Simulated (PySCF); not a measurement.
B(CCH)(Cl)(OH) (C2H2BClO), SMILES C#CB(O)Cl. Heavy atoms are numbered as in [B:1]([C:2]#[CH:3])([Cl:5])[OH:6]. Hydrogens are named by the atom that carries them.

Geometry: PBE0-D3(BJ)/def2-SVP. One conformer was computed; it need not be the lowest.

Calculation: r2SCAN/def2-TZVP run with PySCF.

ESP charges are fitted to the potential on shells at 1.4 to 2.0 van der Waals radii. Atomic charges (e), one atom of each kind:

| atom | Löwdin | meta-Löwdin | Mulliken | ESP fit | IAO |
|---|---|---|---|---|---|
| B1 | -1.11 | 0.28 | 0.25 | 0.49 | 0.34 |
| C2 | -0.04 | -0.15 | -0.12 | -0.24 | -0.18 |
| C3 (CH) | -0.03 | -0.14 | -0.16 | -0.28 | -0.17 |
| H on C3 | 0.14 | 0.18 | 0.20 | 0.29 | 0.21 |
| Cl5 | 0.59 | -0.08 | -0.15 | -0.14 | -0.08 |
| O6 (OH) | 0.23 | -0.47 | -0.36 | -0.58 | -0.51 |
| H on O6 | 0.22 | 0.37 | 0.34 | 0.44 | 0.39 |

Computed Mayer and Wiberg (Löwdin basis) orders of the bonds:
| bond | Mayer | Wiberg |
|---|---|---|
| B1–C2 | 1.11 | 1.25 |
| C2–C3 | 2.82 | 2.87 |
| B1–Cl5 | 1.27 | 2.11 |
| B1–O6 | 1.38 | 2.05 |
